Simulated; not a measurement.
`O[SiH2]C[SiH2]Cl` → `CO[SiH]([SiH3])Cl`  (isomerisation)

Computed with an electronic-structure code on PBE0-D4/def2-TZVP structures; ΔE is electronic, products minus reactants. CCSD(T)/CBS adds triple-zeta CCSD(T) − MP2 to the extrapolated MP2 energy (def2 sets, frozen cores). DFT in def2-TZVPP. B3LYP here is the variant with VWN-RPA as its local correlation; programs differ in this. Each species was taken in one conformer, which may not be the lowest.

| level | ΔE (kJ/mol) | difference from CCSD(T)/CBS |
| --- | --- | --- |
| r2SCAN-D4 | 93.3 | -6.2 |
| PBE0-D4 | 88.3 | -11.2 |
| ωB97X-V | 89.8 | -9.7 |
| ωB97M-V | 101.1 | 1.6 |
| B2PLYP | 93.2 | -6.3 |
| r2SCAN | 93.2 | -6.3 |
| B3LYP | 84.7 | -14.8 |
| HF/def2-TZVPP | 89.8 | -9.7 |
| MP2/def2-TZVPP | 109.6 | 10.1 |
| SCS-MP2/def2-TZVPP | 101.9 | 2.4 |
| CCSD/def2-TZVPP | 96.5 | -3.0 |
| CCSD(T)/def2-TZVPP | 96.4 | -3.1 |
| HF/def2-QZVPP | 90.2 | -9.3 |
| MP2/def2-QZVPP | 111.5 | 12.0 |
| SCS-MP2/def2-QZVPP | 104.0 | 4.5 |
| MP2/CBS(def2) | 112.7 | 13.2 |
| CCSD(T)/CBS | 99.5 | 0 |

Largest T1 diagnostic among the species: 0.012.

In def2-TZVPP, CCSD(T) changes the Hartree–Fock value by +6.6 kJ/mol (the triples alone add −0.2 kJ/mol) and MP2 changes it by +19.8 kJ/mol. From PBE to PBE0 (25 % exact exchange), in def2-TZVPP and without D4, ΔE moves by +7.4 kJ/mol.

CCSD(T)/CBS has its own doubt, a few kJ/mol and more with outer-core shells, so smaller differences from it don't rank the levels.

Wall-clock times of runs on species here (12 atoms): PBE0-D4/def2-TZVPP single point (2 runs), 3.9 to 5.5 s each; B97M-V/def2-TZVPP single point, 12 s; MP2/def2-QZVPP single point (2 runs), 25 to 30 s each; CCSD(T)/def2-TZVPP single point (2 runs), 3.7 to 4.1 min each. They ran on 4 threads of Arm Neoverse V2. The hosts were shared, and the program was a development build.
